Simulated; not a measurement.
The strontium ion Sr4+, 34 electrons, occupied as [Ar] 3d10 4p4 4d2 (not the ground configuration).

All-electron calculation, scalar-relativistic Kohn-Sham, PBEsol, spin-polarised, spherical densities, finite nucleus; open shells are filled with parallel spins first (spin-orbit coupling, left out, can overturn this in heavy ions); Fermi nuclear charge, rms radius 4.224 fm. Program: a radial shooting solver on a logarithmic mesh with Libxc functionals.

Energy parts (Ry):
part                        energy
total                  -6339.72654
kinetic                 6500.83682
electron-nucleus      -15138.77917
Hartree                 2500.93933
exchange-correlation    -202.72352

Orbitals (lengths in bohr, moments of r in powers of bohr; r(max) is where P^2 peaks; r(90%) holds 90 % of the orbital's charge):
orbital  occ.  eigenvalue (Ry)     <r^2>  r(90%)   r(max)
1s up       1        -1174.888  0.002069  0.0701  0.02555
1s down     1        -1174.868  0.002069  0.0701  0.02555
2s up       1        -162.7047   0.03510   0.267   0.1452
2s down     1        -162.6741   0.03510   0.267   0.1452
2p up       3        -145.0908   0.02767   0.245   0.1160
2p down     3        -145.0578   0.02766   0.245   0.1160
3s up       1        -28.64094    0.2776   0.729   0.4358
3s down     1        -28.60312    0.2772   0.729   0.4360
3p up       3        -22.95164    0.2892   0.756   0.4306
3p down     3        -22.90898    0.2884   0.755   0.4307
3d up       5        -13.54335    0.2990   0.803   0.3758
3d down     5        -13.48972    0.2964   0.798   0.3759
4p up       3         -5.20800     2.245    2.05    1.259
4p down     1         -4.86209     2.259    2.07    1.250
4d up       2         -3.07787     3.609    2.65    1.545
4d down     0         -2.75884     3.857    2.76    1.561

The highest occupied level is 4d up at -41.877 eV. The electron density at the nucleus is 6.174e+04 e/bohr^3 (large components only). The spin density at the nucleus is -0.6105 e/bohr^3 (1s -0.5750, 2s -0.2313, 3s 0.1958).

The run behind this took 0.15 s (wall time) on one thread (processor not recorded).
